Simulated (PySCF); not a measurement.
Match the calculated data to a structure.

All candidates are C5H10SSi.

* 13C NMR: chemical shifts (computed TMS as zero) by class: 150.6 (1 C), 146.4 (1 C), 133.6 (1 C), 114.9 (1 C), 29.6 (1 C) ppm [GIAO PBE0/pcSseg-1]
* UV, first state: lowest singlet excitation: 5.59 eV (222 nm, f = 0.007) [TDDFT wB97X-D/def2-SVPD]
* Rotational structure: rotational constants A, B, C: 4.193, 0.943, 0.782 GHz [GFN2-xTB]
* Polarisability: 107.9 au [wB97X-D/def2-SVPD]
* NMR, other nuclei: isotropic shieldings of nuclei other than C and H, by class: 391 (1 Si), 593 (1 S) ppm [GIAO PBE0/pcSseg-1]
* 1H NMR: chemical shifts (computed TMS as zero) by class: 6.62 (1 H), 6.37 (1 H), 6.34 (1 H), 5.35 (1 H), 5.14 (2 H), 4.81 (1 H), 2.17 (3 H) ppm [GIAO PBE0/pcSseg-1]
* Triplet: lowest triplet excitation (Tamm–Dancoff): 4.18 eV [TDA wB97X-D/def2-SVPD]

Gas-phase values; electronic properties from PySCF, density fitting. Levels stand in brackets. The structure is a single GFN2-xTB conformer in the gas phase; no vibrational or solvent corrections. Each NMR value is the plain mean over a class of atoms that symmetry, rotation or inversion makes alike.

Question: Which candidate is it?
A. `C=C[SiH2]SC(=C)C`
B. `C/C=C/C=C/S[SiH3]`
C. `[SiH3]S[C@H]1CC12CC2`
D. `C=C[SiH2]/C=C/SC`
E. `CC1=CCC[SiH2]S1`

Answer: A. It is `C=C[SiH2]SC(=C)C`. Numbering: `[CH2:1]=[CH:2][SiH2:3][S:4][C:5](=[CH2:6])[CH3:7]`. Its formula, C5H10SSi, gives 2 degrees of unsaturation: 0 rings and 2 π bonds in the structure found. 5 carbons fall into 5 classes; from least to most shielded: fully substituted alkene carbon [C5] (150.6 ppm), terminal =CH2 carbon [C1] (146.4 ppm), alkene CH carbon [C2] (133.6 ppm), terminal =CH2 carbon [C6] (114.9 ppm), allylic carbon [C7] (29.6 ppm). Hydrogen classes from least to most shielded: 1 H on a terminal =CH2 carbon, C1 (6.62 ppm), 1 H on a terminal =CH2 carbon, C1 (6.37 ppm), 1 H on an alkene CH carbon, C2 (6.34 ppm), 1 H on a terminal =CH2 carbon, C6 (5.35 ppm), 2 H on an SiH2 silicon, Si3 (5.14 ppm), 1 H on a terminal =CH2 carbon, C6 (4.81 ppm), 3 H on an allylic carbon, C7 (2.17 ppm). The other shieldings belong to: 391 ppm, SiH2 silicon [Si3]; 593 ppm, sulfur bonded to C and Si [S4]. By its constants the optimised geometry is an asymmetric top.

The others, at the same levels:
- `[SiH3]S[C@H]1CC12CC2` fails: its computed 13C shifts are 26.4 (1 C), 20.5 (1 C), 18.2 (1 C), 12.0 (1 C), 8.2 (1 C) ppm, 1H shifts are 4.47 (3 H), 2.11 (1 H), 1.33 (1 H), 1.19 (1 H), 1.00 (1 H), 0.95 (1 H), 0.95 (1 H), 0.83 (1 H) ppm and lowest singlet excitation is 5.74 eV (216 nm, f = 0.004) (against 5.59 eV).
- `CC1=CCC[SiH2]S1` fails: its computed 13C shifts are 142.8 (1 C), 135.8 (1 C), 30.6 (1 C), 26.2 (1 C), 13.1 (1 C) ppm, 1H shifts are 6.44 (1 H), 4.71 (2 H), 2.16 (2 H), 2.12 (3 H), 0.96 (2 H) ppm and rotational constant A is 2.572 GHz (against 4.193 GHz).
- `C/C=C/C=C/S[SiH3]` fails: its computed 13C shifts are 137.3 (1 C), 136.5 (1 C), 135.1 (1 C), 131.4 (1 C), 22.3 (1 C) ppm, 1H shifts are 6.31 (1 H), 6.15 (1 H), 5.98 (1 H), 5.82 (1 H), 4.58 (3 H), 1.94 (3 H) ppm and rotational constant A is 4.432 GHz (against 4.193 GHz).
- `C=C[SiH2]/C=C/SC` fails: its computed 13C shifts are 153.8 (1 C), 146.7 (1 C), 136.4 (1 C), 112.8 (1 C), 17.4 (1 C) ppm, 1H shifts are 6.88 (1 H), 6.82 (1 H), 6.50 (1 H), 6.26 (1 H), 5.21 (1 H), 4.75 (2 H), 2.22 (3 H) ppm and rotational constant A is 3.538 GHz (against 4.193 GHz).

Each candidate is one conformer, not necessarily the lowest. Dipoles, sizes and rotational constants follow the conformer. The torsions of the flexible species, by atom-mapped SMILES:
- `[CH2:1]=[CH:2][SiH2:3][S:4][C:5](=[CH2:6])[CH3:7]`: C1–C2–Si3–S4 0°, C2–Si3–S4–C5 -175°, Si3–S4–C5–C6 -9°
- `[SiH3:1][S:2][C@H:3]1[CH2:4][C:5]12[CH2:6][CH2:7]2`: Si1–S2–C3–C4 -159°
- `[CH3:1]/[CH:2]=[CH:3]/[CH:4]=[CH:5]/[S:6][SiH3:7]`: C2–C3–C4–C5 179°, C4–C5–S6–Si7 -6°
- `[CH2:1]=[CH:2][SiH2:3]/[CH:4]=[CH:5]/[S:6][CH3:7]`: C1–C2–Si3–C4 51°, C2–Si3–C4–C5 12°, C4–C5–S6–C7 -1°

The conformers of `CC1=CCC[SiH2]S1` aren't listed.

Timing: 10 timed runs behind this (inputs of 17 atoms) needed 30 s to 1.8 min of wall time each (median 69 s), on one thread of various Arm Neoverse and Intel Xeon processors. For example: PBE0/pcSseg-1 NMR shielding (5 runs), 30 s to 1.8 min each; TDDFT wB97X-D/def2-SVPD (2 runs), 63 to 98 s each; TDDFT PBE0/def2-SVPD (2 runs), 80 to 98 s each. The times give a sense of scale, and aren't a controlled comparison. The hosts were shared with other jobs.
